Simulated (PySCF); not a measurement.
Bonds (- single, = double, # triple, : aromatic): C1-C2 1.513 Å, C2-S3 1.786 Å, S3=O4 1.452 Å, S3=O5 1.445 Å, S3-O6 1.629 Å, O6-C7 1.420 Å. C1 carries H8, H9, H10; C2 carries H11, H12; C7 carries H13, H14, H15.

Theoretical values (PySCF 2.14.0 with density-fitted response routines): geometry from PBE0-D3(BJ)/def2-SVP, GIAO KT2/pcSseg-1 shieldings. Isolated molecule, equivalent nuclei averaged, one conformer, non-relativistic.

Scale: TMS for 13C (183.22 ppm), 1H (31.18 ppm); 33S (518.69 ppm) against CS2; 17O (330.66 ppm) vs H2O (reference shieldings calculated alike).

```
      atoms  nucleus  count  δ (ppm)
      O4/O5      17O      2    237.7
         C1      13C      1     10.6
         C2      13C      1        ?
  H8/H9/H10       1H      3        ?
         O6      17O      1    167.6
         S3      33S      1      326
         C7      13C      1        ?
H13/H14/H15       1H      3     3.63
    H11/H12       1H      2     2.74
```

Complete the table.

Results:


- C7: 54.5 ppm, methyl carbon bonded to O; the inductive effect lowers its shielding
- C2: 47.9 ppm, sp3 CH2 bonded to S
- H8/H9/H10: 1.26 ppm, hydrogen on a methyl carbon

Shifts are as computed. Against solution values, carbons near 30 ppm lie about +2 ppm off and those near 130 ppm about -5 ppm. Of 1211 compounds with measured shifts, 218 miss one by over three times the rms of a fit or turn the order of signals round; such compounds aren't used in these exercises. Experimental scales use liquid or dissolved standards, which lie at an offset from isolated H2O (liquid H2O: subtract about 36 ppm).

Cost: the KT2/pcSseg-1 NMR shielding run behind this (15 atoms in its input) took 24 s on one thread (processor not recorded).
